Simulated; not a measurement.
Reaction: AlH3 (SMILES [AlH3]) → AlH3 (parent SMILES [AlH3], triplet)
Each species at its own B3LYP-D3(BJ)/def2-TZVP minimum. The triplet's minimum is no AlH3 with three Al-H bonds: two hydrogens have paired into a stretched H2 that is bound to AlH, so the gap includes this change of bonding.

Quantity: adiabatic triplet-singlet gap (electronic), in kJ/mol. Open shells are spin-unrestricted; no spin-orbit coupling. CBS(X,Y): correlation extrapolated as X^-3, Hartree-Fock from the larger set (Q,5: extrapolated as (X+1)exp(-9√X)). A bracket is a step between two methods taken in the basis named. The functionals are non-relativistic, so their misses hold any scalar relativity. Double hybrids freeze cores in their MP2 part. '+ core + X2C': CCSD(T) terms for core correlation (cc-pwCVTZ, 1s frozen past Ne) and scalar relativity (cc-pVTZ-DK). Full CI freezes restricted core orbitals, also for open shells; the composite that ends in it estimates full CI at the basis-set limit. The spin of H3Al (parent SMILES [AlH3], triplet) was assumed, and the state is the lowest solution found for it.

CCSD(T)/CBS(cc-pV(Q+d)Z,cc-pV(5+d)Z) + [CCSDT(Q) - CCSD(T)]/cc-pV(Q+d)Z + [FCI - CCSDT(Q)]/cc-pV(D+d)Z + core + X2C gives 278.0 kJ/mol.

Problem. What does PBE/def2-TZVPD give here, and how do the other levels compare?

Solution. PBE gives 242.7 kJ/mol, 35.3 kJ/mol below it. Differences of the others: PBE0/def2-TZVPD -25.8; wB97M-V/def2-TZVPD 16.0; B2PLYP/def2-TZVPD 2.2; CCSD(T)/CBS(cc-pV(Q+d)Z,cc-pV(5+d)Z) + core + X2C 0.7 kJ/mol. Nearer than PBE: PBE0/def2-TZVPD, wB97M-V/def2-TZVPD, B2PLYP/def2-TZVPD, CCSD(T)/CBS(cc-pV(Q+d)Z,cc-pV(5+d)Z) + core + X2C.
